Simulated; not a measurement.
All-electron atom: Cf in [Rn] 5f10 7s2. All-electron calculation, Dirac Kohn-Sham, PBE, spin-unpolarised, spherical densities, finite nucleus; open shells are shared between the two j in proportion to 2j + 1; Fermi nuclear charge, rms radius 5.84 fm (estimated from 0.836 A^(1/3) + 0.57 fm). Program: a radial shooting solver on a logarithmic mesh with Libxc functionals.

Normalised radial functions P(r) = r R(r) (large component), r in bohr:

```
   r/bohr * 6p3/2 (the largest magnitude, 0.881, reaches the edge; | marks zero)
 0.001349                             *
 0.001858                             *
 0.002559                             *
 0.003524                             *
 0.004892                             |*
 0.006736                             |*
 0.009277                             | *
  0.01278                             |  *
  0.01759                             |   *
  0.02442                             |    *
  0.03363                             |    *
  0.04632                             |  *
  0.06379                           * |
  0.08855                       *     |
   0.1219                       *     |
   0.1679                             |*
   0.2313                             |        *
   0.3185                             |     *
   0.4421                    *        |
   0.6088                *            |
   0.8384                             | *
    1.155                             |                    *
    1.603                             |                          *
    2.207                             |                  *
     3.04                             |       *
    4.186                             | *
    5.765                             *
    8.003                             *
    11.02                             *
```

6p3/2: eigenvalue -21.257 eV, 4 radial nodes at r = 0.0576, 0.161, 0.365, 0.816 bohr, <r> = 1.74 bohr, 90 % of the charge inside 2.55 bohr.

The run behind this took 0.27 s of wall time on one thread (processor not recorded).
